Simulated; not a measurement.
Compare A (`BC1=NC([SiH3])C1`) with its isomer B (`BC1(C)[SiH2]C1=N`).

Gas-phase electronic energies from the program, PBE0-D4/def2-TZVP geometries. CBS: MP2 limit from def2 TZ/QZ plus the TZ coupled-cluster correction, frozen cores. Functionals use def2-TZVPP. B3LYP here is the variant with VWN-RPA as its local correlation; programs differ in this. One conformer a species, not always the lowest.

A:

Z-matrix (Å, degrees):
```
C
Si 1 1.889
C 1 1.547 2 116.5
N 1 1.472 2 112.3 3 -100.4
H 1 1.096 2 109.0 3 134.5
H 2 1.488 1 108.7 3 -74.3
H 2 1.486 1 108.6 3 44.5
H 2 1.484 1 110.7 3 165.4
C 3 1.508 1 81.7 2 -112.4
H 3 1.092 1 115.1 2 133.5
H 3 1.093 1 117.6 2 3.4
B 9 1.543 3 137.4 1 177.3
H 12 1.195 9 120.7 3 -2.3
H 12 1.193 9 118.4 3 177.6
```

B:

Z-matrix (Å, degrees):
```
Si
C 1 1.850
C 1 2.064 2 44.0
B 1 2.280 2 74.4 3 30.8
H 1 1.481 2 112.9 3 -92.2
H 1 1.475 2 128.3 3 117.9
N 2 1.259 1 145.3 3 169.5
C 3 1.502 1 123.1 2 -105.9
H 4 1.195 1 130.5 2 -142.9
H 4 1.206 1 80.0 2 95.7
H 7 1.025 2 110.9 1 -170.5
H 8 1.090 3 111.3 1 -93.5
H 8 1.095 3 108.5 1 147.6
H 8 1.094 3 112.5 1 29.7
```

Question: Which isomer does CCSD(T)/CBS put lower? Give the gap. (Best estimate.)

Answer: The calculation gave: B, by 3.5 kcal/mol.

Question: Give E(B) − E(A) in kcal/mol with B3LYP-D4, B3LYP, r2SCAN-D4, HF/def2-TZVPP, PBE0-D4, CCSD(T)/def2-TZVPP, CCSD/def2-TZVPP. (An estimate is asked.)

Answer: The calculation gave: B3LYP-D4 -4.3, B3LYP -3.5, r2SCAN-D4 -8.8, HF/def2-TZVPP 9.4, PBE0-D4 -7.2, CCSD(T)/def2-TZVPP -2.9, CCSD/def2-TZVPP -0.7. The order is the other way round with HF/def2-TZVPP.

Largest T1 diagnostic: 0.013.

From PBE to PBE0 (25 % exact exchange), in def2-TZVPP and without D4, E(B) − E(A) moves by +2.9 kcal/mol. In def2-TZVPP, CCSD(T) changes the Hartree–Fock value by −12.3 kcal/mol (the triples alone add −2.2 kcal/mol) and MP2 changes it by −14.0 kcal/mol.

Wall-clock times of runs on species here (14 atoms): PBE0-D4/def2-TZVPP single point (2 runs), 3.5 to 4.8 s each; r2SCAN-D4/def2-TZVPP single point (2 runs), 5 to 8 s each; B3LYP-D4/def2-TZVPP single point (2 runs), 6 to 8.5 s each; PBE0-D4/def2-TZVP relaxation (2 runs), 70 to 89 s each; CCSD(T)/def2-TZVPP single point (2 runs), 7.9 to 21 min each. They ran on 4 threads of Arm Neoverse V1 or Intel Xeon Platinum 8375C. The hosts were shared, so the times are rough. The program was a development build.
